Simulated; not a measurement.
Program: an electronic-structure code.

The input (input.yaml):

```yaml
crystal:
  lattice:
    - [0.0, 5.43, 5.43]
    - [5.43, 0.0, 5.43]
    - [5.43, 5.43, 0.0]
  atoms:
    - { symbol: Si, position: [-0.00287143, 0.00312601, 0.00263067] }
    - { symbol: Si, position: [0.12745376, 0.12411743, 0.12354752] }
    - { symbol: Si, position: [-0.00511663, 0.00536928, 0.49430777] }
    - { symbol: Si, position: [0.12267728, 0.13689091, 0.61726532] }
    - { symbol: Si, position: [-0.00488998, 0.49502292, 0.00464886] }
    - { symbol: Si, position: [0.12318083, 0.61776852, 0.13638661] }
    - { symbol: Si, position: [0.00017404, 0.50008653, 0.49957928] }
    - { symbol: Si, position: [0.11785395, 0.62309493, 0.62208707] }
    - { symbol: Si, position: [0.50015732, 7.239e-05, -0.00037377] }
    - { symbol: Si, position: [0.62489499, 0.12405169, 0.12361288] }
    - { symbol: Si, position: [0.50524007, 0.00515643, 0.4945214] }
    - { symbol: Si, position: [0.62412199, 0.12478488, 0.62692051] }
    - { symbol: Si, position: [0.50544568, 0.49480935, 0.00486231] }
    - { symbol: Si, position: [0.62420369, 0.62736869, 0.12430335] }
    - { symbol: Si, position: [0.50322457, 0.49702268, 0.49654145] }
    - { symbol: Si, position: [0.63697778, 0.62259206, 0.62258981] }
    - { symbol: Ge, position: [0.25017297, 0.7500858, 0.74958196] }
basis:
  ecutwfc: 420.0
kpoints:
  mp_grid: { grid: [2, 2, 2] }
hamiltonian:
  xc: pbe
  dispersion: d3bj
  pseudopotentials: { kind: paw, paw: { folder: soft_1 } }
scf:
  occupations: { method: gaussian, width: 0.02 }
  lower_state_search: "off"
  max_iter: 51
neb:
  images: 3
  f_tol: 0.05
  max_iterations: 8
  order_check: false
  max_displacement: 1.0
  optimiser: fire
  final_atoms:
    - { symbol: Si, position: [0.0007208, -0.00157961, 0.00055977] }
    - { symbol: Si, position: [0.11946131, 0.13103228, 0.11991486] }
    - { symbol: Si, position: [-0.01191735, 0.00318118, 0.50207829] }
    - { symbol: Si, position: [0.12176989, 0.128673, 0.62827382] }
    - { symbol: Si, position: [0.00012901, 0.5017143, 0.00129068] }
    - { symbol: Si, position: [0.12477153, 0.62570039, 0.1253414] }
    - { symbol: Si, position: [0.00082233, 0.5009543, 0.49805662] }
    - { symbol: Si, position: [0.11979291, 0.62057708, 0.63038825] }
    - { symbol: Si, position: [0.50162606, 0.0081144, -0.01162911] }
    - { symbol: Si, position: [0.62978284, 0.1307107, 0.12021968] }
    - { symbol: Si, position: [0.50714635, 0.00237714, 0.5028227] }
    - { symbol: Si, position: [0.62488412, 0.12549822, 0.62516008] }
    - { symbol: Si, position: [0.49746716, 0.50163419, 0.00137671] }
    - { symbol: Si, position: [0.62787958, 0.62260321, 0.1222587] }
    - { symbol: Si, position: [0.50239807, 0.48871158, 0.50776864] }
    - { symbol: Si, position: [0.63011341, 0.6202298, 0.63067944] }
    - { symbol: Ge, position: [0.37490573, 0.87546108, 0.37512242] }
  n_images: 5
```

Launched with:

```bash
$ dft run input.yaml --threads 1 --pin off --max-ram 3072MiB --backend cpu --events-out ev --progress --plain --runs-dir out
```

**Question.** What happens when this is run?

**Answer.** The program refused the input.

```
Error: YAML parse error: error: line 61 column 3: unknown field `n_images`, expected one of images, spring, climbing, order_check, relax_end_points, f_tol, exx_force_gate, max_iterations, max_displacement, density_extrapolation, optimiser, initial_path, freeze_fraction, magnetization_jump, magnetization_bend, levels_near_fermi, parallel_images, constraints, final_atoms
  --> <input>:61:3
   |
59 |     - { symbol: Si, position: [0.63011341, 0.6202298, 0.63067944] }
60 |     - { symbol: Ge, position: [0.37490573, 0.87546108, 0.37512242] …
61 |   n_images: 5
   |   ^ unknown field `n_images`, expected one of images, spring, climbing, order_check, relax_end_points, f_tol, exx_force_gate, max_iterations, max_displacement, density_extrapolation, optimiser, initial_path, freeze_fraction, magnetization_jump, magnetization_bend, levels_near_fermi, parallel_images, constraints, final_atoms
62 | checkpoint: { write: ck, compress: false, write_wavefunctions: fals…
```

Run time: the PBE-D3(BJ) path search behind this (17 atoms in its input) lasted 0.02 s of wall time on one thread of Arm Neoverse V2. The host was shared, and the program was a development build.
